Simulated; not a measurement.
Reactions of `[F][SbH][AlH2]`.

Calculated with an electronic-structure code (gas phase, PBE0-D4/def2-TZVP geometries, no zero-point term in ΔE). CCSD(T)/CBS adds triple-zeta CCSD(T) − MP2 to the extrapolated MP2 energy (def2 sets, frozen cores). This one scheme is used for every species. Functionals use def2-TZVPP. Elements past krypton have def2 core potentials. For Sb, Se outer-core shells are correlated without core-valence functions, which leaves a few kJ/mol of doubt a bond. Scalar relativity is left out up to krypton. One conformer a species, not always the lowest.

```tsv
reaction	B2PLYP (kcal/mol)	ωB97M-V (kcal/mol)
`[F][SbH][AlH2]` + H–F → `[F][SbH][F]` + `[AlH3]`	-4.1	-4.0
`[F][SbH][AlH2]` + `N=C([SiH3])[SeH]` → `N=[C]([AlH2])[SiH3]` + `[F][SbH][SeH]`	-9.1	-9.7
`[F][SbH][AlH2]` + H₂Se → `[F][SbH][SeH]` + `[AlH3]`	-7.3	-7.0
`[F][SbH][AlH2]` + `FC=C(F)F` → `F/C=[C](\F)[AlH2]` + `[F][SbH][F]`	-27.0	-25.8
```

(1) Give the CCSD(T)/CBS values in the same order. (Best estimate.)

Largest T1 diagnostic: 0.015, for `[F][SbH][F]`.

Results:

(1) The program gave: -1.6, -9.6, -7.2, -27.4 kcal/mol.

Wall times of runs on species here: PBE0-D4/def2-TZVP vibrational analysis (9 runs), 1.2 s to 2.3 min each. They ran on 2 to 4 threads of various AMD EPYC, Arm Neoverse and Intel Xeon processors (where recorded). Some shared hosts; development build.
